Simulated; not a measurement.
All-electron atom: Th LXX in [Ar] 3d3.

All-electron calculation, scalar-relativistic Kohn-Sham, exchange-only LDA, spin-polarised, spherical densities, point nucleus; open shells are filled with parallel spins first (spin-orbit coupling, left out, can overturn this in heavy ions). Program: a radial shooting solver on a logarithmic mesh with Libxc functionals.

Energy parts (hartree):
part                   energy
total             -21142.6798
kinetic            25431.4057
electron-nucleus  -48669.9645
Hartree             2331.2368
exchange            -235.3579

Orbitals (lengths in bohr, moments of r in powers of bohr; r(90%) holds 90 % of the orbital's charge):
\begin{tabular}{lrrrr}
orbital & occ. & eigenvalue (hartree) & r(90%) & <r> \\ \hline
1s up & 1 & -4241.241 & 0.0260 & 0.01409 \\
1s down & 1 & -4241.217 & 0.0260 & 0.01409 \\
2s up & 1 & -944.4709 & 0.0918 & 0.05889 \\
2s down & 1 & -943.7270 & 0.0917 & 0.05886 \\
2p up & 3 & -822.6580 & 0.0889 & 0.05448 \\
2p down & 3 & -822.0177 & 0.0889 & 0.05444 \\
3s up & 1 & -361.9823 & 0.213 & 0.1458 \\
3s down & 1 & -361.0730 & 0.213 & 0.1459 \\
3p up & 3 & -327.1346 & 0.219 & 0.1472 \\
3p down & 3 & -326.2462 & 0.219 & 0.1474 \\
3d up & 3 & -300.6716 & 0.201 & 0.1316 \\
3d down & 0 & -299.5741 & 0.201 & 0.1318 \\
4s up & 0 & -187.3146 & 0.392 & 0.2778 \\
4s down & 0 & -186.9719 & 0.393 & 0.2782 \\
4p up & 0 & -173.5376 & 0.407 & 0.2857 \\
4p down & 0 & -173.2097 & 0.407 & 0.2861 \\
\end{tabular}

The highest occupied level is 3d up at -8181.7 eV. For comparison, the ionisation energy in NIST's Atomic Spectra Database is 8350 eV (theoretical). In exact Kohn-Sham theory the highest level is minus the ionisation energy, but local and semilocal functionals leave it too shallow, through self-interaction and a potential that decays too fast; potentials with the right tail come closer. Spin moment in Bohr magnetons: 3.

Run time: the run behind this needed 0.15 s on one thread (processor not recorded).
